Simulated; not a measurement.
Reaction (hydrogenolysis of the Si–F bond): `F[SiH]1C[Se]1` + H₂ → `C1[SiH2][Se]1` + H–F

Computed with an electronic-structure code on PBE0-D4/def2-TZVP structures; ΔE is electronic, products minus reactants. CCSD(T)/CBS is the MP2 limit (def2-TZVPP, def2-QZVPP) plus CCSD(T) − MP2 in def2-TZVPP, frozen cores. This one scheme is used for every species. Functionals use def2-TZVPP. B3LYP here is the variant with VWN-RPA as its local correlation; programs differ in this. HSE06 is defined as in plane-wave codes. For Se outer-core shells are correlated without core-valence functions, which leaves a few kJ/mol of doubt a bond. Scalar relativity is left out up to krypton.

| level | ΔE (kJ/mol) | difference from CCSD(T)/CBS |
| --- | --- | --- |
| LDA (SPW92) | 107.2 | -2.1 |
| PBE-D4 | 107.4 | -1.9 |
| BLYP-D4 | 117.9 | 8.6 |
| r2SCAN-D4 | 119.6 | 10.3 |
| PBE0-D4 | 104.1 | -5.2 |
| B3LYP-D4 | 115.0 | 5.7 |
| r2SCANh-D4 | 117.2 | 7.9 |
| r2SCAN0-D4 | 113.9 | 4.6 |
| HSE06-D4 | 103.8 | -5.5 |
| BHLYP-D4 | 114.5 | 5.2 |
| CAM-B3LYP-D4 | 116.3 | 7.0 |
| ωB97X-V | 112.4 | 3.1 |
| ωB97M-V | 114.1 | 4.8 |
| B2PLYP | 114.0 | 4.7 |
| PBE-QIDH | 106.2 | -3.1 |
| PBE | 106.1 | -3.2 |
| revPBE | 104.3 | -5.0 |
| BLYP | 115.1 | 5.8 |
| r2SCAN | 119.3 | 10.0 |
| PBE0 | 103.0 | -6.3 |
| r2SCANh | 116.9 | 7.6 |
| r2SCAN0 | 113.6 | 4.3 |
| HSE06 | 102.7 | -6.6 |
| BHLYP | 112.8 | 3.5 |
| CAM-B3LYP | 115.1 | 5.8 |
| LC-ωPBE | 106.9 | -2.4 |
| RPA@PBE/def2-TZVPP | 106.3 | -3.0 |
| MP2/def2-SVP | 101.3 | -8.0 |
| CCSD/def2-SVP | 93.8 | -15.5 |
| CCSD(T)/def2-SVP | 95.5 | -13.8 |
| HF/def2-TZVPP | 109.4 | 0.1 |
| MP2/def2-TZVPP | 111.8 | 2.5 |
| SCS-MP2/def2-TZVPP | 111.8 | 2.5 |
| CCSD/def2-TZVPP | 106.4 | -2.9 |
| CCSD(T)/def2-TZVPP | 107.8 | -1.5 |
| HF/def2-QZVPP | 111.1 | 1.8 |
| SCS-MP2/def2-QZVPP | 113.2 | 3.9 |
| HF/CBS(def2) | 111.3 | 2.0 |
| MP2/CBS(def2) | 113.3 | 4.0 |
| CCSD/CBS(def2) | 107.9 | -1.4 |
| CCSD(T)/CBS | 109.3 | 0 |

Q: What do rigid-rotor, harmonic-oscillator terms from PBE0-D4/def2-TZVP frequencies (298.15 K, 1 bar) make of the CCSD(T)/CBS value? (Best estimate.)

A: the program gave: ΔZPE = +11.4 kJ/mol, ΔH = +118.6 kJ/mol, ΔS = 22 J/(mol·K), ΔG = +112.0 kJ/mol.

Largest T1 diagnostic among the species: 0.011.

From r2SCAN to r2SCAN0 (25 % exact exchange), in def2-TZVPP and without D4, ΔE moves by −5.7 kJ/mol. At CCSD(T), def2-SVP lies −13.8 kJ/mol from the extrapolated value and def2-TZVPP −1.5 kJ/mol. Leaving LDA and LC-ωPBE aside and taking each functional with its dispersion term where it has one, the values, not all of them listed here, spread over 16.1 kJ/mol, from HSE06-D4 to B97M-V.

CCSD(T)/CBS has its own doubt, a few kJ/mol and more with outer-core shells, so smaller differences from it don't rank the levels.

Wall-clock times of runs on species here (2 to 7 atoms): CCSD(T)/def2-QZVPP single point (2 runs), 0.15 to 0.75 s each; BHLYP-D4/def2-TZVPP single point (4 runs), 0.1 to 4 s each; B3LYP-D4/def2-TZVPP single point (4 runs), 0.1 to 6 s each; r2SCAN-D4/def2-TZVPP single point (4 runs), 0.2 to 6.5 s each; wB97M-V/def2-TZVPP single point (4 runs), 0.15 to 16 s each; PBE0-D4/def2-TZVP vibrational analysis (4 runs), 0.15 s to 2.2 min each. They ran on 2 threads of Arm Neoverse V1 (where recorded). Some hosts were shared, and the program was a development build.
